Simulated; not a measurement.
Reactions of CH7AsInN, SMILES `N[CH]([AsH2])[InH2]`.

Gas-phase electronic energies from the program, PBE0-D4/def2-TZVP geometries. CBS: MP2 limit from def2 TZ/QZ plus the TZ coupled-cluster correction, frozen cores. This one scheme is used for every species, atoms too. For atomizations the MP2-based limit and the directly extrapolated one differ by several kJ/mol either way, and by 10 to 25 for some Ge, Se and Sn compounds, so smaller differences from it don't rank the levels. Functionals use def2-TZVPP. Open shells (•) are unrestricted, without spin–orbit coupling. Spin–orbit coupling would lower the free atoms: a little for C; strongly for In. Elements past krypton have def2 core potentials. For As, In outer-core shells are correlated without core-valence functions, so the limit isn't a true one: a few kJ/mol of doubt a bond, and 10 to 20 or more in all where bonds break to atoms. Scalar relativity is left out up to krypton. Each species was taken in one conformer, which may not be the lowest.

```csv
reaction,B2PLYP (kJ/mol),CCSD/CBS(def2) (kJ/mol),CCSD(T)/CBS(def2) (kJ/mol)
`N[CH]([AsH2])[InH2]` + `N[SiH3]` → `[SiH3]N[AsH2]` + `N[CH2][InH2]`,2,7,11
`N[CH]([AsH2])[InH2]` + H₂O → `O[AsH2]` + `N[CH2][InH2]`,2,16,21
`N[CH]([AsH2])[InH2]` + `CN[SiH3]` → `CN([SiH3])[AsH2]` + `N[CH2][InH2]`,5,8,11
`N[CH]([AsH2])[InH2]` + H₂ → arsine + `N[CH2][InH2]`,-51,-47,-38
`N[CH]([AsH2])[InH2]` → As• + C• + 7 H• + In• + N•,3030,3038,3092
`N[CH]([AsH2])[InH2]` + silanol → `O[SiH2][AsH2]` + `N[CH2][InH2]`,-53,-52,-48
`N[CH]([AsH2])[InH2]` + `C=O` → `NC([AsH2])C=O` + `[InH3]`,-34,-26,-22
`N[CH]([AsH2])[InH2]` + CH₃OH → `CO[AsH2]` + `N[CH2][InH2]`,-9,2,6
`N[CH]([AsH2])[InH2]` + SiH₄ → `NC([SiH3])[AsH2]` + `[InH3]`,-13,-12,-8
```

Largest T1 diagnostic: 0.015, for `C=O`.

Wall times of runs on species here (2 to 12 atoms): PBE0-D4/def2-TZVPP single point (19 runs), 0.05 to 5.5 s each on 2 to 4 threads; PBE0-D4/def2-TZVP relaxation (19 runs), 0.15 to 92 s each on 2 to 4 threads; CCSD(T)/def2-TZVPP single point (19 runs), 0.1 s to 4.4 min each on 2 to 4 threads, plus one NVIDIA H100 GPU for one of the runs; PBE0-D4/def2-TZVP vibrational analysis (17 runs), 0.15 s to 3 min each on 2 to 4 threads. They ran on various AMD EPYC and Arm Neoverse processors (where recorded). Some hosts and some GPUs were shared, and the program was a development build.
